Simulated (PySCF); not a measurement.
Someone meant to run PySCF with MN15/6-31G** on F$_{3}$Ti, doublet, at a GFN2-xTB geometry (such geometries of metal compounds can be far from the true shape) (the multiplicity is a formal guess).

The PySCF input:
```python
from pyscf import gto, scf, dft

mol = gto.Mole()
mol.atom = '''
Ti
F  1 1.693109
F  1 1.693109 2 120.000000
F  1 1.693109 3 120.000000 2 -180.000000
'''
mol.basis = '6-31g**'
mol.charge = 0
mol.spin = 1
mol.verbose = 4
mol.build()

mf = dft.UKS(mol)
mf.func = 'mn15'
mf.kernel()
mf.analyze()
```

What the program printed (banner, timings and long lists left out):

```
PySCF version 2.14.0

[INPUT] verbose = 4
[INPUT] num. atoms = 4
[INPUT] num. electrons = 49
[INPUT] charge = 0
[INPUT] spin (= nelec alpha-beta = 2S) = 1
[INPUT] symmetry False subgroup None
[INPUT] Mole.unit = angstrom
[INPUT] Symbol           X                Y                Z      unit          X                Y                Z       unit  Magmom
[...]
nuclear repulsion = 229.502513035891
number of shells = 30
number of NR pGTOs = 178
number of NR cGTOs = 76
basis = 6-31g**
ecp = {}

******** <class 'pyscf.dft.uks.UKS'> ********
method = UKS
initial guess = minao
damping factor = 0
level_shift factor = 0
DIIS = <class 'pyscf.scf.diis.CDIIS'>
diis_start_cycle = 1
diis_space = 8
diis_damp = 0
SCF conv_tol = 1e-09
SCF conv_tol_grad = None
SCF max_cycles = 50
direct_scf = True
direct_scf_tol = 1e-13
number electrons alpha = 25  beta = 24
XC library pyscf.dft.libxc version 7.1.2
    S. Lehtola, C. Steigemann, M. J. T. Oliveira, and M. A. L. Marques,  SoftwareX 7, 1–5 (2018)
XC functionals = LDA,VWN
    P. A. M. Dirac,  Math. Proc. Cambridge Philos. Soc. 26, 376 (1930)
    F. Bloch,  Z. Phys. 57, 545 (1929)
    S. H. Vosko, L. Wilk, and M. Nusair,  Can. J. Phys. 58, 1200 (1980)
radial grids:
    Treutler-Ahlrichs [JCP 102, 346 (1995); DOI:10.1063/1.469408] (M4) radial grids

becke partition: Becke, JCP 88, 2547 (1988); DOI:10.1063/1.454033
pruning grids: <function nwchem_prune>
grids dens level: 3
symmetrized grids: False
atomic radii adjust function: <function treutler_atomic_radii_adjust>
small_rho_cutoff = 0
<class 'pyscf.dft.uks.UKS'> does not have attributes  func
Set gradient conv threshold to 3.16228e-05
tot grids = 63696
init E= -1145.15515245169

cycle= 1 E= -1145.00401208234  delta_E= 0.151  |g|= 0.758  |ddm|= 1.56
cycle= 2 E= -1139.13970302329  delta_E= 5.86  |g|= 4.53  |ddm|= 2.01
cycle= 3 E= -1145.12998481185  delta_E= -5.99  |g|= 0.458  |ddm|= 1.68
cycle= 4 E= -1145.17805804866  delta_E= -0.0481  |g|= 0.211  |ddm|= 0.432
cycle= 5 E= -1145.19774543014  delta_E= -0.0197  |g|= 0.0263  |ddm|= 0.132
cycle= 6 E= -1145.19803251063  delta_E= -0.000287  |g|= 0.00134  |ddm|= 0.0168
cycle= 7 E= -1145.19803308863  delta_E= -5.78e-07  |g|= 0.000355  |ddm|= 0.000848
cycle= 8 E= -1145.1980331205  delta_E= -3.19e-08  |g|= 0.000291  |ddm|= 0.00038
cycle= 9 E= -1145.19803314949  delta_E= -2.9e-08  |g|= 6.52e-05  |ddm|= 0.000188
cycle= 10 E= -1145.19803315143  delta_E= -1.94e-09  |g|= 6.19e-06  |ddm|= 4.69e-05
[...]
converged SCF energy = -1145.19803315146  <S^2> = 0.75213157  2S+1 = 2.0021304
Total Energy =                       -1145.198033151456002
[...]
spin_pop of  0 Ti 4dxz      0.00016
spin_pop of  0 Ti 4dx2-y2    0.00023
spin_pop of  0 Ti 4f-3     -0.00002
spin_pop of  0 Ti 4f-2      0.00000
spin_pop of  0 Ti 4f-1     -0.00001
spin_pop of  0 Ti 4f+0      0.00001
spin_pop of  0 Ti 4f+1      0.00010
spin_pop of  0 Ti 4f+2      0.00000
spin_pop of  0 Ti 4f+3     -0.00000
spin_pop of  1 F 1s        0.00000
spin_pop of  1 F 2s        0.00066
spin_pop of  1 F 3s        0.00014
spin_pop of  1 F 2px       0.00284
spin_pop of  1 F 2py      -0.01187
spin_pop of  1 F 2pz      -0.00391
spin_pop of  1 F 3px       0.00072
spin_pop of  1 F 3py       0.00006
spin_pop of  1 F 3pz       0.00003
spin_pop of  1 F 3dxy      0.00002
spin_pop of  1 F 3dyz      0.00000
spin_pop of  1 F 3dz^2     0.00000
spin_pop of  1 F 3dxz      0.00000
spin_pop of  1 F 3dx2-y2    0.00002
spin_pop of  2 F 1s        0.00000
spin_pop of  2 F 2s        0.00066
spin_pop of  2 F 3s        0.00014
spin_pop of  2 F 2px      -0.00222
spin_pop of  2 F 2py      -0.01187
spin_pop of  2 F 2pz       0.00116
spin_pop of  2 F 3px       0.00020
spin_pop of  2 F 3py       0.00006
spin_pop of  2 F 3pz       0.00054
spin_pop of  2 F 3dxy      0.00001
spin_pop of  2 F 3dyz      0.00002
spin_pop of  2 F 3dz^2     0.00001
spin_pop of  2 F 3dxz      0.00000
spin_pop of  2 F 3dx2-y2    0.00001
spin_pop of  3 F 1s        0.00000
spin_pop of  3 F 2s        0.00066
spin_pop of  3 F 3s        0.00014
spin_pop of  3 F 2px      -0.00222
spin_pop of  3 F 2py      -0.01187
spin_pop of  3 F 2pz       0.00116
spin_pop of  3 F 3px       0.00020
spin_pop of  3 F 3py       0.00006
spin_pop of  3 F 3pz       0.00054
spin_pop of  3 F 3dxy      0.00001
spin_pop of  3 F 3dyz      0.00002
spin_pop of  3 F 3dz^2     0.00001
spin_pop of  3 F 3dxz      0.00000
spin_pop of  3 F 3dx2-y2    0.00001
 ** Mulliken Spin Density (per atom)  **
spin density of  0 Ti =      1.03384
spin density of  1 F =     -0.01128
spin density of  2 F =     -0.01128
spin density of  3 F =     -0.01128
 ** Mulliken pop alpha/beta on meta-lowdin orthogonal AOs **
 ** Mulliken pop       alpha | beta **
In total            25.00000 | 24.00000
 ** Mulliken atomic charges   ( Nelec_alpha | Nelec_beta ) **
charge of  0Ti =      1.08044  (    10.97670      9.94286 )
charge of  1F =     -0.36014  (     4.67443      4.68571 )
charge of  2F =     -0.36015  (     4.67443      4.68571 )
charge of  3F =     -0.36015  (     4.67443      4.68571 )
Dipole moment(X, Y, Z, Debye):  0.00000, -0.00000,  0.00000
```

**Question.** Diagnose this run.

**Answer.** The functional was set on a name that is no attribute, so the default LDA ran. The run ends without an error, but with the wrong result: -1145.19803 Eh against -1148.82191 Eh for the correct input (3.62 Eh). Signs: functional in use LDA,VWN in place of mn15. Mend: mf.xc.
```diff
 mf = dft.UKS(mol)
-mf.func = 'mn15'
+mf.xc = 'mn15'
 mf.kernel()
```
